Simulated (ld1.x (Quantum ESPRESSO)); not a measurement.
## astatine (At) PAW: all-electron and pseudo phase curves

astatine, PAW, made with ld1.x (Quantum ESPRESSO) 7.5 (PBEsol, scalar-relativistic). Core [Xe] 4f14, reference 5d10 6s1.5 6p5.5. Waves: 6s (bound): rcut 1.50, rcutus 1.95 bohr; 6s channel at 2.75 Ry: rcut 1.50, rcutus 1.95 bohr; 6p (bound): rcut 1.95, rcutus 2.45 bohr; 6p channel at 0.2 Ry: rcut 1.95, rcutus 2.45 bohr; 5d (bound): rcut 1.45, rcutus 1.65 bohr; 5d channel at 0.4 Ry: rcut 1.45, rcutus 1.65 bohr. Local part: all-electron potential smoothed inside 1.40 bohr (lloc = -1). Core correction: Bessel-smoothed model core inside 1.15 bohr. Augmentation charge: BESSEL, radius 1.35 bohr.

The phase is arctan(r·u′/u) with u = r·R(r), unwrapped; energies in Ry, scanned from -5 to 5 Ry. A pole is an energy at which the radial function vanishes at the test radius. The pseudo phase is shifted by a multiple of π to meet the all-electron one at the reference energy, and phase errors are pseudo minus all-electron; the curves can meet again beyond the range given. Levels narrower than the energy grid can be missing from the lists of poles.

Question: For each channel, where are the poles, and over which energies does the pseudopotential scatter like the atom?

Answer:

```
channel  radius (bohr)  reference energy (Ry)  poles, all-electron       poles, pseudo  unbroken range about the reference energy with phases within 0.05 rad  phase error 1 Ry above the reference energy (rad)
      s           2.65                  -1.46                -0.71               -0.71                                                        the whole range                                             -0.000
      p           2.65                  -0.52                 1.07         -4.87, 1.07                                                            -4.8 to 4.3                                             -0.000
      d           2.65                  -2.97          -2.92, 3.77  -2.92, -2.30, 3.29                                                             below -2.4                                             -3.153
```

Note: ghost states, extra bound levels that the all-electron valence spectrum of the same l lacks: s at -224.4 eV, p at -66.1 eV (d not tested). A true bound ghost makes a file unfit for plane-wave use. Its overlap operator is not positive definite in a basis up to 400 Ry (lowest eigenvalue d -3.06), so the file is unfit for use: the generalised eigenproblem breaks down once the basis is large enough, and its test numbers describe a broken file.

Phases in the s channel:

```csv
E (Ry),all-electron,pseudo
-5.00,1.369,1.369
-4.74,1.360,1.360
-4.48,1.350,1.350
-4.22,1.338,1.338
-3.96,1.324,1.324
-3.70,1.306,1.306
-3.44,1.284,1.284
-3.18,1.255,1.255
-2.92,1.214,1.214
-2.66,1.152,1.151
-2.40,1.044,1.044
-2.14,0.816,0.815
-1.88,0.186,0.186
-1.62,-0.826,-0.826
-1.36,-1.270,-1.270
-1.10,-1.446,-1.446
-0.84,-1.538,-1.538
-0.58,-1.597,-1.597
-0.32,-1.641,-1.641
-0.06,-1.677,-1.677
0.20,-1.709,-1.709
0.46,-1.740,-1.740
0.72,-1.773,-1.773
0.98,-1.809,-1.809
1.24,-1.851,-1.851
1.50,-1.903,-1.903
1.76,-1.972,-1.972
2.02,-2.069,-2.069
2.28,-2.217,-2.217
2.54,-2.462,-2.462
2.80,-2.871,-2.871
3.06,-3.411,-3.411
3.32,-3.853,-3.853
3.58,-4.121,-4.122
3.84,-4.281,-4.282
4.10,-4.383,-4.384
4.36,-4.453,-4.454
4.62,-4.504,-4.505
4.88,-4.543,-4.544
```

The run behind this needed 2.2 s of wall time on one thread (processor not recorded).
